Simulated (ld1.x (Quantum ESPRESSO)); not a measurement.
## Logarithmic derivatives: Cf (Z = 98), PAW

Cf (Z = 98), PAW, made with ld1.x (Quantum ESPRESSO) 7.5 (PBEsol, scalar-relativistic). Core [Xe] 4f14 5d10, reference 5f9 6s2 6p6 6d0 7s0 7p0 (charge +3). Waves: 6s (bound): rcut 1.90, rcutus 2.45 bohr; 7s (bound, empty): rcut 1.90, rcutus 2.45 bohr; 6p (bound): rcut 2.65, rcutus 2.95 bohr; 7p (bound, empty): rcut 2.65, rcutus 2.95 bohr; 6d (bound, empty): rcut 2.35, rcutus 3.25 bohr; 6d channel at -0.85 Ry: rcut 2.35, rcutus 3.25 bohr; 5f (bound): rcut 1.40, rcutus 1.60 bohr; 5f channel at 0.05 Ry: rcut 1.40, rcutus 1.60 bohr. Local part: all-electron potential smoothed inside 2.45 bohr (lloc = -1). Core correction: Bessel-smoothed model core inside 1.00 bohr. Augmentation charge: GAUSS, radius 1.60 bohr.

The phase is arctan(r·u′/u) with u = r·R(r), unwrapped; energies in Ry, scanned from -8 to 5 Ry. A pole is an energy at which the radial function vanishes at the test radius. The pseudo phase is shifted by a multiple of π to meet the all-electron one at the reference energy, and phase errors are pseudo minus all-electron; the curves can meet again beyond the range given. Levels narrower than the energy grid can be missing from the lists of poles. n/a: not evaluated, since a narrow level or a reset projector energy made the automatic matching unsafe.

```
channel  radius (bohr)  reference energy (Ry)  poles, all-electron       poles, pseudo  unbroken range about the reference energy with phases within 0.05 rad  phase error 1 Ry above the reference energy (rad)
      s           3.56                  -1.75   -6.21, -0.95, 4.13  -6.21, -0.95, 4.11                                                        the whole range                                             -0.000
      p           3.56                  -1.23          -3.76, 0.36   -3.76, 0.22, 3.40                                                              below 0.8                                             -0.011
      d           3.56                  -1.71          -1.45, 2.36  -3.08, -1.45, 1.69                                                           -2.8 to -0.2                                             -0.000
      f           3.56                  -2.42                 0.85                0.85                                                                    n/a                                                n/a
```

The ghost test of this file was not conclusive. Its overlap operator is not positive definite in a basis up to 400 Ry (lowest eigenvalue d -0.87), so the file is unfit for use: the generalised eigenproblem breaks down once the basis is large enough, and its test numbers describe a broken file.

Phases in the f channel:

| E (Ry) | all-electron | pseudo |
| --- | --- | --- |
| -8.00 | 1.465 | 1.465 |
| -7.52 | 1.462 | 1.462 |
| -7.04 | 1.457 | 1.457 |
| -6.56 | 1.452 | 1.452 |
| -6.08 | 1.447 | 1.447 |
| -5.60 | 1.441 | 1.441 |
| -5.12 | 1.434 | 1.434 |
| -4.64 | 1.425 | 1.425 |
| -4.16 | 1.414 | 1.414 |
| -3.68 | 1.401 | 1.401 |
| -3.20 | 1.383 | 1.383 |
| -2.72 | 1.353 | 1.353 |
| -2.24 | -1.787 | -1.787 |
| -1.76 | -1.854 | -1.854 |
| -1.28 | -1.959 | -1.959 |
| -0.80 | -2.267 | -2.267 |
| -0.32 | -3.720 | -3.720 |
| 0.16 | -4.483 | -4.483 |
| 0.64 | -4.666 | -4.666 |
| 1.12 | -4.761 | -4.761 |
| 1.60 | -4.847 | -4.847 |
| 2.08 | -4.982 | -4.980 |
| 2.56 | -5.442 | -5.423 |
| 3.04 | -7.189 | -7.160 |
| 3.52 | -7.618 | -7.609 |
| 4.00 | -7.736 | -7.731 |
| 4.48 | -7.795 | -7.791 |
| 4.96 | -7.834 | -7.830 |

Timing: the run behind this took 3.2 s on one thread (processor not recorded).
